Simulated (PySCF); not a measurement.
Compound: C3H6F3NSi.
Cartesian coordinates in Å at the PBE0-D3(BJ)/def2-SVP level; atoms count from 1:
```
atom  x, y, z in Å
F1     2.9790    0.5951    0.8737
C2     2.4876   -0.2698    0.0144
F3     3.3446   -1.2146   -0.2751
C4     1.2617   -0.1670   -0.4971
F5     0.8454   -1.1045   -1.3558
C6     0.2530    0.8837   -0.1732
N7    -0.9233    0.3895    0.5030
Si8   -2.2413   -0.4253   -0.2894
H9     0.7415    1.6767    0.4142
H10   -0.0587    1.3494   -1.1253
H11   -0.7575    0.1728    1.4805
H12   -2.4048    0.2367   -1.6178
H13   -3.4666   -0.2465    0.5471
H14   -2.0669   -1.8965   -0.5156
```

The closed-shell ground state was solved at several levels (PySCF, density fitting, gas phase, non-relativistic).

| level | basis functions | HOMO (eV) | LUMO (eV) | gap (eV) | dipole (D) |
| --- | --- | --- | --- | --- | --- |
| wB97X-D/def2-SVPD | 221 | -9.04 | 1.73 | 10.77 | 1.47 |
| PBE0/pcSseg-1 | 173 | -7.07 | 0.26 | 7.33 | 1.45 |

Estimate the row for wB97X-D/pcSseg-1, a basis of 173 functions; the other rows only guide the guess.

HOMO -8.96 eV, LUMO 2.05 eV, gap 11.01 eV, dipole 1.47 D.

Over all these levels, which gives the widest orbital gap and which the narrowest?

wB97X-D/pcSseg-1 (range-separated hybrid) has the widest, 11.01 eV, and PBE0/pcSseg-1 (global hybrid, 25 % exact exchange) the narrowest, 7.33 eV. The two share the basis. From the narrowest to the widest the HOMO moves by -1.89 eV and the LUMO by +1.79 eV.

How far do the dipole and the HOMO energy spread over the levels?

The dipole runs from 1.45 to 1.47 D (mean 1.47 D) and the HOMO from -9.04 to -7.07 eV.

One conformer stands for the species.

Wall times with 14 atoms in the input: PBE0/pcSseg-1 NMR shielding, 41 s; wB97X-D/pcSseg-1 NMR shielding, 48 s; TDDFT wB97X-D/def2-SVPD, 5.1 min. They ran on one thread of Arm Neoverse N1. Each time covers all that its run computed. The hosts were shared with other jobs, which can slow a run.
